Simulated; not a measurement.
Reactions of BGaH4O (`B[O][GaH2]`).

Calculated with an electronic-structure code (gas phase, PBE0-D4/def2-TZVP geometries, no zero-point term in ΔE). CCSD(T)/CBS adds triple-zeta CCSD(T) − MP2 to the extrapolated MP2 energy (def2 sets, frozen cores). This one scheme is used for every species, atoms too. DFT in def2-TZVPP. No spin–orbit coupling; open shells (•) take unrestricted orbitals. Spin–orbit coupling would lower the free atoms: a little for B, O; clearly for Ga. Bonds to Br, Ga, Se are less sure, by a few kJ/mol each and by 10 to 20 or more in all where they break to atoms, as the def2 sets lack core-valence functions. Scalar relativity is left out up to krypton. Each species was taken in one conformer, which may not be the lowest.

```tsv
reaction	ωB97M-V (eV)	HF/CBS(def2) (eV)	CCSD(T)/CBS(def2) (eV)
`B[O][GaH2]` → B• + Ga• + 4 H• + O•	23.26	17.64	23.24
`B[O][GaH2]` + `Cl[SiH2][SeH]` → `B[Se][SiH2]Cl` + `[OH][GaH2]`	0.51	0.74	0.41
`B[O][GaH2]` + `C=C(O)Cl` → `O/C(Cl)=[CH]/[GaH2]` + `BO`	0.43	0.69	0.39
`B[O][GaH2]` + `N#CO` → `BOC#N` + `[OH][GaH2]`	0.13	0.14	0.07
`B[O][GaH2]` → `[GaH2]`• + `B[O]`•	4.05	3.07	4.32
`B[O][GaH2]` → `[BH2][GaH][OH]`	1.64	1.79	1.53
`B[O][GaH2]` + `O[SiH](S)Cl` → `S[SiH](Cl)[O][GaH2]` + `BO`	-0.33	-0.29	-0.35
`B[O][GaH2]` + `[NH2][GaH2]` → `B[NH][GaH2]` + `[OH][GaH2]`	0.02	0.15	0.00
`B[O][GaH2]` + HBr → `BBr` + `[OH][GaH2]`	0.53	0.63	0.45
`B[O][GaH2]` + HCl → `[Cl][GaH2]` + `BO`	-0.74	-0.76	-0.71
```

Largest T1 diagnostic: 0.040, for `B[O]`•, so its coupled-cluster energy is less sure.

Wall times of runs on species here (2 to 9 atoms): PBE0-D4/def2-TZVPP single point (20 runs), 0.2 to 4.9 s each; wB97M-V/def2-TZVPP single point (20 runs), 0.8 to 16 s each; PBE0-D4/def2-TZVP relaxation (20 runs), 0.65 s to 3 min each; PBE0-D4/def2-TZVP vibrational analysis (18 runs), 1.5 s to 2.6 min each. They ran on 2 to 4 threads of various AMD EPYC, Arm Neoverse and Intel Xeon processors (where recorded). Some hosts were shared, and the program was a development build.
